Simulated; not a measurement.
Reactions of `B[SiH2]C[SiH3]`.

Isolated molecules relaxed with PBE0-D4/def2-TZVP; ΔE leaves out vibrations. CBS: MP2 limit from def2 TZ/QZ plus the TZ coupled-cluster correction, frozen cores. This one scheme is used for every species. Functionals use def2-TZVPP. Open shells (•) are unrestricted, without spin–orbit coupling. For Br, Ge, Se outer-core shells are correlated without core-valence functions, which leaves a few kJ/mol of doubt a bond. Scalar relativity is left out up to krypton. Each species was taken in one conformer, which may not be the lowest.

| reaction | CCSD(T)/CBS(def2) (kcal/mol) |
| --- | --- |
| `B[SiH2]C[SiH3]` + HBr → `B[SiH2]Br` + `C[SiH3]` | -22.4 |
| `B[SiH2]C[SiH3]` → `B[SiH2]C` + `[SiH2]` | 57.2 |
| `B[SiH2]C[SiH3]` + `N[SiH3]` → `B[SiH2]N[SiH3]` + `C[SiH3]` | ? |
| `B[SiH2]C[SiH3]` + `O[SiH2]F` → `B[SiH2]O[SiH2]F` + `C[SiH3]` | -24.0 |
| `B[SiH2]C[SiH3]` + H₂Se → `[SiH3]C[SiH2][SeH]` + BH₃ | -20.9 |
| `B[SiH2]C[SiH3]` + `C=S` → `[SiH3]C[SiH2]C=S` + BH₃ | -6.0 |
| `B[SiH2]C[SiH3]` + `C[SiH](O)O` → `C[SiH](O)O[SiH3]` + `B[SiH2]C` | -24.1 |
| `B[SiH2]C[SiH3]` + `[OH][GeH]([F])[SH]` → `[OH][GeH]([F])[S][SiH3]` + `B[SiH2]C` | ? |
| `B[SiH2]C[SiH3]` + `F[SiH2][CH2][AlH2]` → `F[SiH]([SiH3])[CH2][AlH2]` + `B[SiH2]C` | ? |
| `B[SiH2]C[SiH3]` → `[BH2]`• + `[SiH2]C[SiH3]`• | 90.3 |

(1) Fill in the missing values. (An estimate is asked.)

Largest T1 diagnostic: 0.016, for `C=S`.

Answers

(1) Computed: `B[SiH2]C[SiH3]` + `N[SiH3]` → `B[SiH2]N[SiH3]` + `C[SiH3]`: -12.6 kcal/mol; `B[SiH2]C[SiH3]` + `[OH][GeH]([F])[SH]` → `[OH][GeH]([F])[S][SiH3]` + `B[SiH2]C`: -14.2 kcal/mol; `B[SiH2]C[SiH3]` + `F[SiH2][CH2][AlH2]` → `F[SiH]([SiH3])[CH2][AlH2]` + `B[SiH2]C`: +1.2 kcal/mol.

Wall-clock times of runs on species here (2 to 13 atoms): PBE0-D4/def2-TZVPP single point (23 runs), 0.25 to 6 s each on 2 to 4 threads, plus one NVIDIA H100 GPU for one of the runs; PBE0-D4/def2-TZVP vibrational analysis (18 runs), 0.9 s to 4.1 min each on 2 to 4 threads. They ran on various AMD EPYC, Arm Neoverse and Intel Xeon processors (where recorded). Some hosts and some GPUs were shared, and the program was a development build.
